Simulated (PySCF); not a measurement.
Job file and geometry (Å, from GFN2-xTB) of an NMR shielding run on `S([Si@H]1[SiH2][C@@H](C)[SiH2]1)[SiH3]`, C₂H₁₂SSi₄, PySCF 2.14.0, density-fitted response routines, GIAO PBE0/pcSseg-1 NMR shielding, non-relativistic, gas phase; density fitting, a coarse starting grid and PySCF grid level 2 are the driver's defaults:

```
$ OMP_NUM_THREADS=1 python probes_run.py task.json out

{"job": {"kind": "nmr", "xc": "PBE0", "basis": "pcSseg-1"}, "charge": 0, "multiplicity": 1}
C     -0.948470    -1.565888     1.071473
C     -1.000153    -1.283188    -0.428717
Si    -1.660744     0.497135    -0.851232
Si     0.366518     0.851337    -1.981391
S      1.717955     2.419696    -1.277120
Si     1.779504     2.193381     0.837989
Si     0.745859    -1.358011    -1.284136
H     -1.939987    -1.496725     1.517063
H     -0.561750    -2.565271     1.266934
H     -0.302483    -0.850847     1.578782
H     -1.658360    -2.037622    -0.869385
H     -2.882686     0.434683    -1.662390
H     -2.033407     1.222971     0.370902
H      0.401783     1.220015    -3.398522
H      0.483168     2.575386     1.387001
H      2.061180     0.794599     1.144571
H      2.846461     3.084668     1.255333
H      1.789465    -1.729865    -0.318929
H      0.786343    -2.397202    -2.320195
```

Task: Write the output of this run.

Result: 
```
coarse grid: 17736 points
cycle   1  E = -1638.7350759329  dE =  2.997e-01  |g| = 4.231e-01  |ddm| = 4.026e+00
cycle   2  E = -1638.7013717408  dE =  3.370e-02  |g| = 5.453e-01  |ddm| = 1.111e+00
cycle   3  E = -1638.7848902468  dE = -8.352e-02  |g| = 4.470e-02  |ddm| = 6.802e-01
cycle   4  E = -1638.7852532745  dE = -3.630e-04  |g| = 2.377e-02  |ddm| = 7.432e-02
cycle   5  E = -1638.7854029500  dE = -1.497e-04  |g| = 5.769e-03  |ddm| = 3.851e-02
cycle   6  E = -1638.7854114431  dE = -8.493e-06  |g| = 1.590e-03  |ddm| = 1.092e-02
final grid: 146336 points
cycle   7  E = -1638.8252765621  dE = -3.148e-05  |g| = 5.834e-03  |ddm| = 3.426e-02
cycle   8  E = -1638.8252702423  dE =  6.320e-06  |g| = 7.398e-03  |ddm| = 1.371e-02
cycle   9  E = -1638.8252847700  dE = -1.453e-05  |g| = 7.570e-04  |ddm| = 8.746e-03
cycle  10  E = -1638.8252849141  dE = -1.440e-07  |g| = 2.511e-04  |ddm| = 1.209e-03
cycle  11  E = -1638.8252849301  dE = -1.595e-08  |g| = 3.821e-05  |ddm| = 2.765e-04
cycle  12  E = -1638.8252849304  dE = -3.788e-10  |g| = 1.141e-05  |ddm| = 7.850e-05
converged SCF energy = -1638.8252849304

GIAO shielding tensors (ppm)
atom      isotropic    diamagn.    paramagn.     s11        s22        s33       span
  0 C      166.448     245.537     -79.090    145.154    172.710    181.480     36.326
  1 C      180.500     257.677     -77.177    162.127    183.296    196.075     33.948
  2 Si     392.709     880.941    -488.232    324.928    365.410    487.789    162.861
  3 Si     366.675     879.991    -513.316    272.646    396.553    430.825    158.179
  4 S      823.362    1059.243    -235.881    748.372    840.689    881.025    132.653
  5 Si     408.288     879.556    -471.269    374.608    393.381    456.874     82.266
  6 Si     389.894     880.817    -490.924    322.202    363.587    483.892    161.690
  7 H       30.375      29.626       0.749     25.256     27.887     37.982     12.726
  8 H       30.347      29.530       0.817     25.229     27.830     37.982     12.753
  9 H       30.184      31.363      -1.179     25.868     30.163     34.523      8.655
 10 H       30.323      31.669      -1.347     26.208     28.262     36.498     10.290
 11 H       27.006      30.114      -3.109     23.520     25.083     32.414      8.894
 12 H       27.137      30.197      -3.059     24.607     25.525     31.281      6.674
 13 H       25.917      29.709      -3.792     21.692     24.948     31.111      9.419
 14 H       26.916      29.904      -2.988     23.367     25.249     32.133      8.766
 15 H       26.916      30.478      -3.561     23.074     26.268     31.407      8.333
 16 H       26.938      28.513      -1.574     22.786     24.530     33.499     10.713
 17 H       27.108      29.876      -2.768     24.774     25.327     31.224      6.450
 18 H       26.999      30.031      -3.031     23.521     25.118     32.360      8.839
```

Task: Turn these shieldings into chemical shifts. δ = σ(ref) − σ, references computed at the same level: ¹³C (σ = 186.93 ppm) and ²⁹Si (σ = 349.16 ppm) and ¹H (σ = 31.72 ppm) vs TMS; CS2 for ³³S (σ = 503.73 ppm).

Result: Averaging equivalent atoms: C 0: 20.5; C 1: 6.4; Si 3: -17.5; Si 2/6: -42.1; Si 5: -59.1; S 4: -320; H 13: 5.80; H 14/15/16: 4.79; H 11/18: 4.71; H 12/17: 4.59; H 7/8/9: 1.41; H 10: 1.39 ppm. 

Size and cost of the density-fitted run: 214 basis functions, 79 s wall time on 1 thread of an Arm Neoverse N1, shared host; peak memory 1.1 GiB.
